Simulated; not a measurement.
Born–Oppenheimer molecular dynamics of CH₉GeN (12 atoms, charge 0, multiplicity 1). It starts at the highest image of a converged band. Of that band: Neighbouring images differ by up to 2.5 eV, so the band resolves the path poorly. A vibrational analysis at the climbing image gives one clearly imaginary mode, 988i cm⁻¹: a first-order saddle point.

Level of theory: RKS B3LYP-D4/def2-SVP.

```yaml
ensemble: NVE (velocity Verlet)
time_step: 0.5 fs
steps_asked: 200
starting_velocities_drawn_for: 300 K
seed: 3974
```

First frame:

```xyz
12
Properties=species:S:1:pos:R:3
Ge 0.164 -0.287 -0.088
C 0.170 0.069 2.444
H -0.855 -0.034 2.847
H 0.871 -0.187 3.265
H 0.333 1.142 2.241
H 1.364 0.669 -0.124
H -1.254 0.286 0.074
H 0.144 -0.942 -1.524
N 0.583 -2.051 0.830
H -0.140 -2.773 0.751
H 1.495 -2.469 0.617
H 0.512 -1.367 1.744
```

**Question.** How far do the bonds stretch over the last three quarters of this one trajectory? (Pairs bonded in most of those frames.)

**Answer.** 
```
  bond  mean (Å)  spread (Å)  shortest  longest
Ge1–H6     1.549       0.035      1.49     1.61
Ge1–H7     1.545       0.041      1.48     1.60
Ge1–H8     1.550       0.018      1.51     1.58
Ge1–N9     1.862       0.059      1.76     1.99
 C2–H3     1.104       0.033      1.04     1.18
 C2–H4     1.116       0.070      0.98     1.25
 C2–H5     1.103       0.039      1.04     1.17
C2–H12     1.142       0.125      0.94     1.35
N9–H10     1.024       0.016      0.99     1.06
N9–H11     1.025       0.029      0.97     1.08
```

Mean temperature of the second half: 1740 K. The conserved energy stayed within 1.1 meV per atom of its start (net change 0.027 meV per atom), so the integration is sound. The kinetic energy rose, since the run started high on the potential surface and went downhill. It ends in pieces (CH4 + GeH5N), so much of that is their flight and rotation, not heat. A run of 0.1 ps of so small a system gives no equilibrium averages. The orbitals stay closed-shell, which can raise the energy where a bond breaks towards radicals; this wasn't checked here.

Time of the run: 7.1 min on 2 threads of Arm Neoverse V2 (shared host), peak memory 0.23 GiB.
